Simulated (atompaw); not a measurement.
**Scattering properties, PAW (atompaw) potential for aluminium**

```json
{
 "Element": "Al (Z = 13)",
 "Generator": "atompaw 4.2.0.5",
 "Type": "PAW",
 "Functional": "PBE",
 "Relativity": "scalar-relativistic",
 "Frozen core": "[He]",
 "Valence charge": "11",
 "Reference configuration": "2s2 2p6 3s0 3p0 (charge +3)",
 "Partial waves": "2s (bound): rc 1.00 bohr; 3s (bound, empty): rc 0.95 bohr; 2p (bound): rc 0.80 bohr; 3p (bound, empty): rc 1.15 bohr",
 "Local potential": "troulliermartins scheme with l = 2 at 0 Ry, radius 1.00 bohr",
 "Core correction": "smooth core density matched at 1.00 bohr",
 "Augmentation charge": "besselshape compensation charge, radius 1.10 bohr; PAW radius 1.15 bohr; waves and projectors: custom polynom vanderbiltortho"
}
```

The phase is arctan(r·u′/u) with u = r·R(r), unwrapped; energies in Ry, scanned from -12 to 5 Ry. A pole is an energy at which the radial function vanishes at the test radius. The pseudo phase is shifted by a multiple of π to meet the all-electron one at the reference energy, and phase errors are pseudo minus all-electron; the curves can meet again beyond the range given. Levels narrower than the energy grid can be missing from the lists of poles.

```json
{"channel": "s", "radius (bohr)": "1.15", "reference energy (Ry)": "-2.40", "poles, all-electron": "-9.29", "poles, pseudo": "-9.29", "unbroken range about the reference energy with phases within 0.05 rad": "the whole range", "phase error 1 Ry above the reference energy (rad)": "+0.000"}
{"channel": "p", "radius (bohr)": "1.15", "reference energy (Ry)": "-1.85", "poles, all-electron": "-6.57", "poles, pseudo": "-6.57", "unbroken range about the reference energy with phases within 0.05 rad": "the whole range", "phase error 1 Ry above the reference energy (rad)": "+0.000"}
```

Note: ghost state, extra bound levels that the all-electron valence spectrum of the same l lacks: s at -333.7 eV. A true bound ghost makes a file unfit for plane-wave use.

Phases in the p channel:

```csv
E (Ry),all-electron,pseudo
-12.00,1.200,1.201
-11.52,1.176,1.176
-11.04,1.144,1.144
-10.56,1.101,1.101
-10.08,1.039,1.040
-9.60,0.941,0.941
-9.12,0.759,0.760
-8.64,0.354,0.355
-8.16,-0.468,-0.468
-7.68,-1.119,-1.119
-7.20,-1.401,-1.401
-6.72,-1.540,-1.540
-6.24,-1.623,-1.623
-5.76,-1.680,-1.680
-5.28,-1.724,-1.724
-4.80,-1.759,-1.759
-4.32,-1.790,-1.790
-3.84,-1.819,-1.819
-3.36,-1.847,-1.847
-2.88,-1.874,-1.874
-2.40,-1.903,-1.903
-1.92,-1.933,-1.933
-1.44,-1.965,-1.965
-0.96,-2.002,-2.002
-0.48,-2.042,-2.042
0.00,-2.090,-2.089
0.48,-2.145,-2.145
0.96,-2.212,-2.211
1.44,-2.293,-2.292
1.92,-2.394,-2.391
2.40,-2.520,-2.515
2.88,-2.678,-2.670
3.36,-2.871,-2.859
3.84,-3.094,-3.077
4.32,-3.331,-3.310
4.80,-3.558,-3.534
```

Run time: the atompaw run behind this took 0.78 s of wall time on one thread (processor not recorded).
